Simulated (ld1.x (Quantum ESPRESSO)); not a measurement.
**Building the ultrasoft potential for Pa (Z = 91) (PBE, non-relativistic).**

Pa (Z = 91), ultrasoft, made with ld1.x (Quantum ESPRESSO) 7.5 (PBE, non-relativistic). Core [Xe] 4f14 5d10, reference 5f1.5 6s2 6p6 6d1.5 7s2 7p0. Waves: 6s (bound): rcut 2.35, rcutus 3.30 bohr; 7s (bound): rcut 2.35, rcutus 3.30 bohr; 6p (bound): rcut 2.85, rcutus 3.35 bohr; 7p (bound, empty): rcut 2.85, rcutus 3.35 bohr; 6d (bound): rcut 3.20, rcutus 3.85 bohr; 6d channel at 0.25 Ry: rcut 3.20, rcutus 3.85 bohr; 5f (bound): rcut 1.85, rcutus 2.00 bohr; 5f channel at 0.55 Ry: rcut 1.85, rcutus 2.00 bohr. Local part: all-electron potential smoothed inside 3.25 bohr (lloc = -1). Core correction: none. Augmentation charge: PSQ, inside the norm-conserving radii.

Poles of the logarithmic derivatives, all-electron (AE) and pseudo (PS). s: poles at -2.6, 0.7, 4.7 (AE) and -2.6, 0.7 (PS) Ry. p: poles at -1.6, 1.3 (AE) and -1.6, 0.9 (PS) Ry. d: poles at -0.1, 2.6 (AE) and -3.3, -0.1, 0.6 (PS) Ry. f: poles at -0.7, 1.6, 4.8 (AE) and -0.7, 1.6, 5.0 (PS) Ry. Test radius 4.19 bohr.

* Configuration tests: test run stopped at test 1 of 7 (negative rho)
* Lowest eigenvalue of the overlap operator: -3.28 (p channel); it is negative, so in a basis up to 400 Ry S is not positive definite and the file is unfit for use
* Density cutoff estimated by the generator: 174 Ry

The ghost test of this file was not conclusive. Its overlap operator is not positive definite in a basis up to 400 Ry (lowest eigenvalue p -3.28, d -1.16), so the file is unfit for use: the generalised eigenproblem breaks down once the basis is large enough, and its test numbers describe a broken file.

Time and hardware: the run behind this took 2.2 s of wall time on one thread (processor not recorded).
